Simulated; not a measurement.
A set of 12 reactions (substitution), with CCSD(T)/CBS values in kJ/mol:

| reaction | ΔE |
| --- | --- |
| `CCCCOC` + `[OH][In]([OH])[Br]` → `C[O][In]([OH])[Br]` + `CCCOC` | 62.3 |
| `O=[C]([SiH3])[GeH2][F]` + `[SiH3]S` → `O=C([SiH3])S[SiH3]` + `[F][GeH3]` | -35.2 |
| `[CH3][GeH]([CH3])[Cl]` + `C[SiH](O)O` → `CO[SiH](C)O` + `[CH3][GeH2][Cl]` | 99.7 |
| `C=C[CH2][InH2]` + NH₃ → `N[CH2][InH2]` + `C=C` | 81.5 |
| `C[N](C)[ZnH]` + `N[SiH](S)Cl` → `CN[SiH](S)Cl` + `C[NH][ZnH]` | 7.5 |
| `CC#CC=S` + CH₃OH → `CC#COC` + `C=S` | 93.3 |
| `CBC([SiH3])Cl` + `NC[SiH2]Cl` → `CNC[SiH2]Cl` + `BC([SiH3])Cl` | 86.7 |
| `CCCCOC` + H₂Te → `CC[TeH]` + `CCOC` | -7.1 |
| `C=CCN([SiH3])C=C` + `CCNC(C)(C)C` → `C=CN(CC)C(C)(C)C` + `C=CCN[SiH3]` | 1.3 |
| `[SiH3]NCBCl` + H–F → `FCBCl` + `N[SiH3]` | 18.2 |
| `NC(F)=[Se]` + HCl → `NC(Cl)=[Se]` + H–F | -5.8 |
| `CCCC(C)CCC` + `[OH][Mo]([OH])([F])([F])([F])[Cl]` → `C[O][Mo]([OH])([F])([F])([F])[Cl]` + `CCCC(C)CC` | 2.7 |

Gas-phase electronic energies from the program, PBE0-D4/def2-TZVP geometries. CCSD(T)/CBS is the MP2 limit (def2-TZVPP, def2-QZVPP) plus CCSD(T) − MP2 in def2-TZVPP, frozen cores. This one scheme is used for every species. Functionals use def2-TZVPP. B3LYP here is the variant with VWN-RPA as its local correlation; programs differ in this. def2 core potentials past Kr. For Br, Ge, In, Mo, Se, Te outer-core shells are correlated without core-valence functions, which leaves a few kJ/mol of doubt a bond. Scalar relativity is left out up to krypton. One conformer a species, not always the lowest.

Problem. Give the mean, mean absolute and largest difference (level minus CCSD(T)/CBS, kJ/mol) for: PBE0-D4, ωB97X-V, ωB97M-V, B2PLYP, r2SCAN, PBE0, B3LYP, HF/def2-TZVPP, SCS-MP2/def2-TZVPP, CCSD/def2-TZVPP, CCSD(T)/def2-TZVPP, HF/def2-QZVPP, MP2/def2-QZVPP, HF/CBS(def2). (Estimate.)

Solution. Computed: 
```csv
level,mean,mean absolute,largest
PBE0-D4,-0.2,3.6,8.8
ωB97X-V,-2.2,7.4,19.0
ωB97M-V,-0.3,5.6,16.4
B2PLYP,-2.5,4.7,-14.5
r2SCAN,0.2,6.1,-16.6
PBE0,-0.5,4.4,-12.3
B3LYP,-3.6,7.6,-24.2
HF/def2-TZVPP,-4.3,14.8,34.7
SCS-MP2/def2-TZVPP,-1.8,2.3,-7.3
CCSD/def2-TZVPP,-0.2,5.0,12.5
CCSD(T)/def2-TZVPP,-0.4,2.9,7.5
HF/def2-QZVPP,-4.5,14.8,34.5
MP2/def2-QZVPP,0.8,6.0,-10.1
HF/CBS(def2),-4.6,14.8,34.4
```

The largest T1 diagnostic in the set is 0.025, for `[OH][Mo]([OH])([F])([F])([F])[Cl]` (customary mark 0.02).

CCSD(T)/CBS is a level of theory with its own doubt, and the functionals carry their triple-zeta basis error, so these figures describe this set and don't rank the functionals.

Wall times of runs on species here (2 to 26 atoms): PBE0-D4/def2-TZVPP single point (46 runs), 0.15 to 13 s each on 2 to 6 threads, plus one NVIDIA H100 GPU for 9 of the runs; wB97M-V/def2-TZVPP single point (46 runs), 0.55 to 25 s each on 2 to 6 threads, plus one NVIDIA H100 GPU for 9 of the runs; MP2/def2-QZVPP single point (34 runs), 4.2 to 49 s each on 2 to 6 threads, plus one NVIDIA H100 GPU for 10 of the runs; PBE0-D4/def2-TZVP vibrational analysis (29 runs), 1.2 s to 5.2 min each on 2 to 4 threads, plus one NVIDIA H100 GPU for one of the runs. They ran on various AMD EPYC, Arm Neoverse and Intel Xeon processors (where recorded). Some hosts and some GPUs were shared, so the times are rough. The program was a development build.
